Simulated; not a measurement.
Reactions of CH$_{4}$Cl$_{2}$Ge (`[CH3][GeH]([Cl])[Cl]`).

Program: an electronic-structure code. Geometries: PBE0-D4/def2-TZVP. ΔE: electronic, gas phase. CCSD(T)/CBS is the MP2 limit (def2-TZVPP, def2-QZVPP) plus CCSD(T) − MP2 in def2-TZVPP, frozen cores. This one scheme is used for every species. Triplets are unrestricted, without spin–orbit coupling. For Ge outer-core shells are correlated without core-valence functions, which leaves a few kJ/mol of doubt a bond. Scalar relativity is left out up to krypton. One conformer a species, not always the lowest.

Q: Order these by ΔE at CCSD(T)/CBS, lowest first. (Best estimate.)
A. `[CH3][GeH]([Cl])[Cl]` + H₂ → `[CH3][GeH2][Cl]` + HCl
B. `[CH3][GeH]([Cl])[Cl]` → `[CH3][Ge][Cl]` + HCl
C. `[CH3][GeH]([Cl])[Cl]` + `CPC` → `[Cl][GeH2][Cl]` + `CP(C)C`
D. `[CH3][GeH]([Cl])[Cl]` + H₂O → `[OH][GeH]([Cl])[Cl]` + CH₄
E. `[CH3][GeH]([Cl])[Cl]` → `[CH2]` (triplet) + `[Cl][GeH2][Cl]`
F. `[CH3][GeH]([Cl])[Cl]` + `O[SiH2][SiH2][SiH2]F` → `[OH][GeH]([Cl])[Cl]` + `C[SiH2][SiH2][SiH2]F`
G. `[CH3][GeH]([Cl])[Cl]` + `BCC(N)F` → `[CH3][GeH]([NH2])[Cl]` + `BCC(F)Cl`

A: D (-0.39 eV), C (+0.24 eV), F (+0.47 eV), A (+0.63 eV), G (+0.83 eV), B (+1.90 eV), E (+5.03 eV).

Largest T1 diagnostic: 0.013, for `O[SiH2][SiH2][SiH2]F`.

Wall-clock times of runs on species here (2 to 13 atoms): CCSD(T)/def2-QZVPP single point (5 runs), 0.15 to 5.5 s each on 2 threads; PBE0-D4/def2-TZVP vibrational analysis (13 runs), 0.15 s to 2.4 min each on 2 to 4 threads. They ran on various AMD EPYC and Arm Neoverse processors (where recorded). Some hosts were shared, and the program was a development build.
